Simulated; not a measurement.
An input meant for Ag(NCMe)Cl (C2H3AgClN) (charge 0, singlet).

```yaml
crystal:
  periodic: [false, false, false]
  atoms:
    - {symbol: Ag, position_ang: [0.047732, -0.026467, -2.911319]}
    - {symbol: C, position_ang: [-0.125613, 0.011602, 0.417162]}
    - {symbol: C, position_ang: [0.026153, -0.022247, 1.776590]}
    - {symbol: Cl, position_ang: [-0.043536, 0.184551, -5.257314]}
    - {symbol: N, position_ang: [0.116600, 0.181961, -0.801917]}
    - {symbol: H, position_ang: [0.240739, 0.963749, 2.129853]}
    - {symbol: H, position_ang: [0.822149, -0.717969, 2.248506]}
    - {symbol: H, position_ang: [-0.979071, -0.346339, 2.243991]}
basis:
  gaussian: {orbitals: STO-3G}
hamiltonian: {xc: {name: wB97}}
scf: {omitted_lower_state_checks: [starts]}
relax: {f_tol: 0.001, max_steps: 3}
output: {forces: true}
```

```sh
$ dft run in.yaml --threads 2 --pin off --events-out ev --progress --plain --max-ram 4352MiB
```

Shortened log:

```
Functional definition: wB97
762 factors; integrals over basis functions are off by at most 1.7e-4 eV
226 factors; integrals over basis functions are off by at most 3.5e-6 eV
mean field evaluation 1: about -156054.4897 eV, gradient 3.7e1 eV
mean field evaluation 2: about -156001.5438 eV, gradient 1.5e2 eV
mean field evaluation 4: about -156060.2400 eV, gradient 5.1e0 eV
mean field evaluation 8: about -156060.2430 eV, gradient 5.0e-1 eV
mean field evaluation 16: about -156060.2474 eV, gradient 2.1e-3 eV
mean field -156060.24736447 eV, -5735.1083092091 hartree, gradient 1.8e-5 eV, S^2 0.000000; 0 other end points of the search recorded, 0 dependent functions left out
reference -156060.24735686 eV, -5735.1083089297 hartree; 43, 43 occupied and 11, 11 virtual orbitals, 762 factors
relax step   1: F+E_penalty+E_count = -156060.24736447 eV  Δ(F+E_penalty+E_count) = +0.000e0 eV  max|allowed force component| = 1.281e1 eV/Å  Δτ_max = 0.0000 Å  (38 SCF iters, accepted)
762 factors; integrals over basis functions are off by at most 1.7e-4 eV
226 factors; integrals over basis functions are off by at most 3.6e-6 eV
mean field -156062.04073497 eV, -5735.1742143595 hartree, gradient 3.6e-5 eV, S^2 0.000000; 0 other end points of the search recorded, 0 dependent functions left out
reference -156062.04072747 eV, -5735.1742140840 hartree; 43, 43 occupied and 11, 11 virtual orbitals, 762 factors
relax step   2: F+E_penalty+E_count = -156062.04073497 eV  Δ(F+E_penalty+E_count) = -1.793e0 eV  max|allowed force component| = 3.240e0 eV/Å  Δτ_max = 0.1949 Å  (41 SCF iters, accepted)
762 factors; integrals over basis functions are off by at most 1.6e-4 eV
226 factors; integrals over basis functions are off by at most 3.6e-6 eV
mean field evaluation 32: about -156062.4337 eV, gradient 1.5e1 eV
mean field -156062.92105850 eV, -5735.2065656526 hartree, gradient 1.4e-5 eV, S^2 0.000000; 0 other end points of the search recorded, 0 dependent functions left out
reference -156062.92105114 eV, -5735.2065653823 hartree; 43, 43 occupied and 11, 11 virtual orbitals, 762 factors
relax step   3: F+E_penalty+E_count = -156062.92105850 eV  Δ(F+E_penalty+E_count) = -8.803e-1 eV  max|allowed force component| = 1.103e0 eV/Å  Δτ_max = 0.1944 Å  (44 SCF iters, accepted)
Error: geometry relaxation did not converge after 3 steps: max|allowed force component| = 1.10e0 eV/Å (threshold 1.0e-3). Raise `relax.max_steps` over both its present limit and 3, loosen `relax.f_tol`, or start from a geometry closer to equilibrium. Where this run's directory can be resumed (`checkpoint.write`), a resume goes on for up to `relax.max_steps` more
```

In this input the relaxation is allowed too few steps for its threshold. The SCF steps converged, but the relaxation ran out of steps.

Cost: the calculation behind this (8 atoms in its input) lasted 7 s of wall time on 2 threads of Intel Xeon 6975P-C. The host was shared with other jobs. The program was a development build.
